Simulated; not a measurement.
Reactions of `C=C[SiH2]N`.

Isolated molecules relaxed with PBE0-D4/def2-TZVP; ΔE leaves out vibrations. CBS: MP2 limit from def2 TZ/QZ plus the TZ coupled-cluster correction, frozen cores. This one scheme is used for every species. Functionals use def2-TZVPP. B3LYP here is the variant with VWN-RPA as its local correlation; programs differ in this. For As, Ge, Se outer-core shells are correlated without core-valence functions, which leaves a few kJ/mol of doubt a bond. Scalar relativity is left out up to krypton. Each species was taken in one conformer, which may not be the lowest.

```tsv
reaction	CCSD(T)/CBS(def2) (kcal/mol)
`C=C[SiH2]N` + H₂Se → `N[SiH2][SeH]` + `C=C`	-16.4
`C=C[SiH2]N` + `[SH][GeH3]` → `C=C[SiH2][S][GeH3]` + NH₃	?
`C=C[SiH2]N` + CH₃NH₂ → `CN[SiH2]N` + `C=C`	-14.4
`C=C[SiH2]N` + `CBO` → `C=COBC` + `N[SiH3]`	19.4
`C=C[SiH2]N` + `[AsH3]` → `C=C[SiH2][AsH2]` + NH₃	?
`C=C[SiH2]N` + `N[SiH](F)F` → `N[SiH2][Si](N)(F)F` + `C=C`	5.0
`C=C[SiH2]N` + `S[SiH](Cl)Cl` → `C=C[SiH2]S[SiH](Cl)Cl` + NH₃	?
`C=C[SiH2]N` + `[SiH3]Cl` → `N[SiH2][SiH2]Cl` + `C=C`	1.8
`C=C[SiH2]N` + `O[SiH2][SiH3]` → `N[SiH2]O[SiH2][SiH3]` + `C=C`	-30.9
`C=C[SiH2]N` + `O[Si](O)(O)S` → `C=CS[Si](O)(O)O` + `N[SiH3]`	11.6
```

Problem. Fill in the missing values. (Best estimate.)

Solution. Computed: `C=C[SiH2]N` + `[SH][GeH3]` → `C=C[SiH2][S][GeH3]` + NH₃: -6.2 kcal/mol; `C=C[SiH2]N` + `[AsH3]` → `C=C[SiH2][AsH2]` + NH₃: +3.2 kcal/mol; `C=C[SiH2]N` + `S[SiH](Cl)Cl` → `C=C[SiH2]S[SiH](Cl)Cl` + NH₃: -6.7 kcal/mol.

Largest T1 diagnostic: 0.013, for `C=COBC`.

Wall-clock times of runs on species here (3 to 14 atoms): PBE0-D4/def2-TZVPP single point (24 runs), 0.35 to 6.5 s each on 2 to 4 threads, plus one NVIDIA H100 GPU for 5 of the runs; PBE0-D4/def2-TZVP vibrational analysis (18 runs), 4.5 s to 5.3 min each on 2 to 4 threads, plus one NVIDIA H100 GPU for one of the runs. They ran on various AMD EPYC and Arm Neoverse processors (where recorded). Some hosts and some GPUs were shared, and the program was a development build.
